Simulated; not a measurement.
Reaction (cleavage of the B–Ge bond): `[BH2][GeH2][OH]` + `N=C(O)Cl` → `BOC(=N)Cl` + `[OH][GeH3]`

Calculated with an electronic-structure code (gas phase, PBE0-D4/def2-TZVP geometries, no zero-point term in ΔE). CCSD(T)/CBS is the MP2 limit (def2-TZVPP, def2-QZVPP) plus CCSD(T) − MP2 in def2-TZVPP, frozen cores. Functionals use def2-TZVPP. HSE06 is defined as in plane-wave codes. For Ge outer-core shells are correlated without core-valence functions, which leaves a few kJ/mol of doubt a bond. Scalar relativity is left out up to krypton. One conformer a species, not always the lowest.

`[BH2][GeH2][OH]`:

```xyz
8

B     0.057    1.544    0.183
Ge   -0.297   -0.431   -0.235
O     1.005   -1.402    0.522
H     0.997    1.883    0.834
H    -0.693    2.376   -0.232
H    -0.308   -0.716   -1.757
H    -1.661   -0.911    0.321
H     0.900   -2.342    0.364
```

`N=C(O)Cl`:

Z-matrix (Å, degrees):
```
C
O 1 1.330
Cl 1 1.737 2 109.8
N 1 1.250 2 123.7 3 -180.0
H 2 0.968 1 106.1 3 180.0
H 4 1.012 1 113.2 2 -179.9
```

`BOC(=N)Cl`:

Cartesian coordinates in Å:
```
B -1.212 0.411 0.480
O -0.185 -0.456 0.686
C 0.975 -0.414 -0.023
N 1.138 -0.259 -1.248
Cl 2.314 -0.670 1.024
H -2.188 0.225 1.136
H -1.095 1.292 -0.321
H 0.253 -0.129 -1.734
```

`[OH][GeH3]`:

Cartesian coordinates in Å:
```
O -1.100 -0.684 -0.453
Ge 0.234 0.356 0.110
H -0.877 -1.616 -0.430
H -0.321 1.778 -0.004
H 1.469 0.159 -0.790
H 0.594 0.007 1.567
```

| level | ΔE (kJ/mol) |
| --- | --- |
| revPBE-D4 | -104.0 |
| HSE06-D4 | -105.4 |
| BHLYP | -117.5 |
| CAM-B3LYP | -119.3 |

Question: What does CCSD(T)/CBS give? (Best estimate.)

Answer: the program gave: -111.1 kJ/mol. The listed levels differ from it by 7.1, 5.7, -6.4, -8.2 kJ/mol.

Largest T1 diagnostic among the species: 0.014.

At CCSD(T), def2-SVP lies −21.7 kJ/mol from the extrapolated value and def2-TZVPP −3.6 kJ/mol. From BLYP to BHLYP (50 % exact exchange), in def2-TZVPP and without D4, ΔE moves by −5.0 kJ/mol. Leaving LDA and LC-ωPBE aside and taking each functional with its dispersion term where it has one, the values, not all of them listed here, spread over 16.0 kJ/mol, from CAM-B3LYP-D4 to revPBE-D4. LDA lies −9.1 kJ/mol from PBE without D4.

CCSD(T)/CBS has its own doubt, a few kJ/mol and more with outer-core shells, so smaller differences from it don't rank the levels.

Wall-clock times of runs on species here (6 to 8 atoms): revPBE-D4/def2-TZVPP single point (4 runs), 0.35 to 4.2 s each on 2 to 4 threads; LC-wPBE/def2-TZVPP single point (4 runs), 0.4 to 5.5 s each on 2 to 4 threads; CCSD(T)/def2-SVP single point (4 runs), 0.45 to 7.5 s each on 2 to 4 threads; PBE0-D4/def2-TZVP relaxation (4 runs), 2.2 to 73 s each on 2 to 4 threads; CCSD(T)/def2-QZVPP single point, 29 s on 4 threads; PBE0-D4/def2-TZVP vibrational analysis (4 runs), 11 s to 3.9 min each on 2 to 4 threads. They ran on various Arm Neoverse and Intel Xeon processors. The hosts were shared, and the program was a development build.
